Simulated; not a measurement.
Born–Oppenheimer molecular dynamics of C$_{3}$H$_{7}$BOS (13 atoms, charge 0, multiplicity 1). It starts from a relaxed structure.

All numbers below come from RKS B3LYP/def2-SVP.

```
ensemble                      : NVE (velocity Verlet)
time step                     : 0.5 fs
steps asked                   : 150
starting velocities drawn for : 1000 K
seed                          : 813995
```

Frames 2.5 fs apart, positions in Å.

Velocities at 15.0 fs (Å/ps):

```
C 9.31 -3.32 -4.52
C -1.86 6.18 3.48
O 0.10 9.73 -0.80
B -11.11 -3.82 0.55
C 2.94 -9.01 -2.57
S 1.63 -1.96 0.25
H -19.58 2.81 24.47
H 16.47 11.38 33.54
H -43.35 11.74 -17.64
H 19.41 -0.40 -2.26
H -1.90 3.30 -3.10
H -15.49 -12.76 12.66
H -13.68 5.96 -5.68
```

```xyz
13
Properties=species:S:1:pos:R:3 time_fs=15.0 energy_less_start_eV=0.776 T=458
C -0.528 -2.434 -0.224
C -0.087 -1.245 -0.057
O -0.867 -0.111 -0.357
B -0.222 1.083 -0.090
C 1.264 1.297 0.569
S -1.252 2.488 -0.515
H -1.450 -2.519 -0.817
H 0.163 -3.264 -0.067
H 0.943 -0.872 0.433
H 1.963 0.856 -0.142
H 1.545 2.347 0.578
H 1.397 0.811 1.534
H -2.229 1.584 -0.892
13
Properties=species:S:1:pos:R:3 time_fs=17.5 energy_less_start_eV=0.602 T=577
C -0.507 -2.447 -0.238
C -0.088 -1.219 -0.045
O -0.864 -0.089 -0.358
B -0.248 1.075 -0.087
C 1.269 1.274 0.559
S -1.249 2.483 -0.515
H -1.492 -2.528 -0.742
H 0.192 -3.244 0.018
H 0.795 -0.884 0.369
H 2.020 0.845 -0.147
H 1.535 2.359 0.583
H 1.361 0.784 1.567
H -2.255 1.625 -0.905
13
Properties=species:S:1:pos:R:3 time_fs=20.0 energy_less_start_eV=0.677 T=526
C -0.488 -2.463 -0.256
C -0.100 -1.188 -0.037
O -0.857 -0.075 -0.358
B -0.265 1.075 -0.080
C 1.268 1.252 0.545
S -1.247 2.479 -0.515
H -1.508 -2.575 -0.646
H 0.195 -3.244 0.096
H 0.778 -0.905 0.361
H 2.065 0.826 -0.130
H 1.512 2.345 0.612
H 1.331 0.783 1.568
H -2.270 1.704 -0.916
13
Properties=species:S:1:pos:R:3 time_fs=22.5 energy_less_start_eV=0.687 T=519
C -0.469 -2.470 -0.271
C -0.126 -1.165 -0.036
O -0.851 -0.071 -0.358
B -0.270 1.085 -0.069
C 1.263 1.232 0.529
S -1.246 2.478 -0.515
H -1.505 -2.660 -0.552
H 0.174 -3.253 0.156
H 0.933 -0.907 0.431
H 2.076 0.807 -0.084
H 1.480 2.298 0.654
H 1.310 0.802 1.533
H -2.301 1.789 -0.935
13
Properties=species:S:1:pos:R:3 time_fs=25.0 energy_less_start_eV=0.937 T=346
C -0.451 -2.466 -0.280
C -0.141 -1.155 -0.033
O -0.846 -0.076 -0.357
B -0.262 1.101 -0.057
C 1.251 1.216 0.511
S -1.245 2.480 -0.516
H -1.497 -2.766 -0.480
H 0.143 -3.256 0.191
H 0.976 -0.951 0.452
H 2.074 0.782 -0.041
H 1.456 2.265 0.696
H 1.295 0.809 1.512
H -2.359 1.855 -0.965
13
Properties=species:S:1:pos:R:3 time_fs=27.5 energy_less_start_eV=0.766 T=461
C -0.438 -2.456 -0.283
C -0.140 -1.161 -0.027
O -0.842 -0.085 -0.356
B -0.246 1.119 -0.046
C 1.232 1.206 0.494
S -1.245 2.485 -0.516
H -1.466 -2.861 -0.442
H 0.131 -3.247 0.207
H 0.851 -1.026 0.400
H 2.079 0.744 -0.032
H 1.451 2.268 0.725
H 1.278 0.786 1.525
H -2.409 1.908 -0.990
13
Properties=species:S:1:pos:R:3 time_fs=30.0 energy_less_start_eV=1.096 T=235
C -0.434 -2.446 -0.279
C -0.137 -1.181 -0.024
O -0.838 -0.093 -0.353
B -0.229 1.131 -0.040
C 1.212 1.201 0.485
S -1.247 2.495 -0.517
H -1.413 -2.913 -0.447
H 0.162 -3.225 0.208
H 0.755 -1.076 0.362
H 2.068 0.709 -0.047
H 1.465 2.268 0.728
H 1.252 0.751 1.527
H -2.414 1.951 -0.995
13
Properties=species:S:1:pos:R:3 time_fs=32.5 energy_less_start_eV=0.709 T=503
C -0.437 -2.446 -0.269
C -0.146 -1.210 -0.031
O -0.833 -0.099 -0.348
B -0.218 1.133 -0.043
C 1.198 1.202 0.487
S -1.250 2.507 -0.518
H -1.371 -2.924 -0.503
H 0.233 -3.187 0.193
H 0.882 -1.062 0.427
H 2.015 0.697 -0.070
H 1.490 2.242 0.702
H 1.217 0.719 1.489
H -2.384 1.975 -0.982
13
Properties=species:S:1:pos:R:3 time_fs=35.0 energy_less_start_eV=0.792 T=447
C -0.444 -2.463 -0.255
C -0.146 -1.231 -0.035
O -0.827 -0.103 -0.340
B -0.218 1.125 -0.055
C 1.192 1.208 0.496
S -1.252 2.524 -0.519
H -1.371 -2.913 -0.606
H 0.317 -3.139 0.156
H 0.966 -1.038 0.476
H 1.937 0.697 -0.104
H 1.528 2.220 0.664
H 1.179 0.689 1.445
H -2.359 1.958 -0.969
13
Properties=species:S:1:pos:R:3 time_fs=37.5 energy_less_start_eV=0.394 T=724
C -0.453 -2.496 -0.239
C -0.127 -1.237 -0.033
O -0.819 -0.106 -0.331
B -0.229 1.112 -0.075
C 1.188 1.216 0.508
S -1.252 2.543 -0.519
H -1.378 -2.886 -0.725
H 0.386 -3.107 0.100
H 0.881 -1.041 0.450
H 1.872 0.687 -0.164
H 1.579 2.231 0.634
H 1.152 0.651 1.443
H -2.360 1.900 -0.964
13
Properties=species:S:1:pos:R:3 time_fs=40.0 energy_less_start_eV=0.762 T=470
C -0.464 -2.533 -0.225
C -0.103 -1.238 -0.028
O -0.811 -0.111 -0.322
B -0.247 1.098 -0.099
C 1.186 1.227 0.519
S -1.253 2.562 -0.518
H -1.347 -2.846 -0.823
H 0.424 -3.123 0.033
H 0.754 -1.056 0.406
H 1.823 0.670 -0.227
H 1.627 2.247 0.619
H 1.148 0.624 1.467
H -2.352 1.834 -0.956
13
Properties=species:S:1:pos:R:3 time_fs=42.5 energy_less_start_eV=0.591 T=585
C -0.472 -2.561 -0.214
C -0.099 -1.248 -0.031
O -0.804 -0.120 -0.313
B -0.267 1.092 -0.123
C 1.187 1.236 0.528
S -1.254 2.582 -0.519
H -1.287 -2.811 -0.885
H 0.419 -3.189 -0.041
H 0.843 -1.034 0.471
H 1.776 0.669 -0.252
H 1.652 2.235 0.620
H 1.175 0.634 1.472
H -2.310 1.795 -0.936
```

Of the whole run (75 fs, mean temperature of the second half 497 K): The conserved energy stayed within 0.7 meV per atom of its start (net change 0.091 meV per atom), so the integration is sound. Over the second half the temperature averaged 0.50 of the 1000 K drawn at the start: a run that starts near a minimum puts about half its kinetic energy into the potential. A run of 0.075 ps of so small a system gives no equilibrium averages.

Run time: 11 min on 2 threads of Arm Neoverse N1, on a shared host, peak memory 0.26 GiB.
